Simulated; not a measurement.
Isoelectronic series with 1 electrons, each ion in its NIST ground configuration. All-electron calculation, scalar-relativistic Kohn-Sham, PBE, spin-unpolarised, spherical densities, finite nucleus; Fermi nuclear charge, rms radius of each element as measured or else 0.836 A^(1/3) + 0.57 fm. Program: a radial shooting solver on a logarithmic mesh with Libxc functionals. Total energies (hartree) and orbital eigenvalues (Ry):

\begin{tabular}{lrrr}
ion & configuration & E (hartree) & 1s \\ \hline
H & 1s1 & -0.45893 & -0.47720 \\
F8+ & 1s1 & -40.03675 & -75.70109 \\
Cl16+ & 1s1 & -144.08247 & -279.8201 \\
Mn24+ & 1s1 & -313.69090 & -614.9986 \\
As32+ & 1s1 & -550.69306 & -1084.864 \\
Nb40+ & 1s1 & -857.76133 & -1694.723 \\
In48+ & 1s1 & -1238.56480 & -2451.866 \\
La56+ & 1s1 & -1698.0100 & -3366.050 \\
Tb64+ & 1s1 & -2242.5906 & -4450.192 \\
Ta72+ & 1s1 & -2880.8808 & -5721.345 \\
Tl80+ & 1s1 & -3624.4576 & -7202.539 \\
Ac88+ & 1s1 & -4488.8878 & -8924.728 \\
Bk96+ & 1s1 & -5496.0312 & -10931.37 \\
Db104+ & 1s1 & -6676.9549 & -13284.20 \\
\end{tabular}

Time and hardware: 14 timed runs behind this needed 0.02 to 0.03 s of wall time each (median 0.02 s), on one thread (processor not recorded).
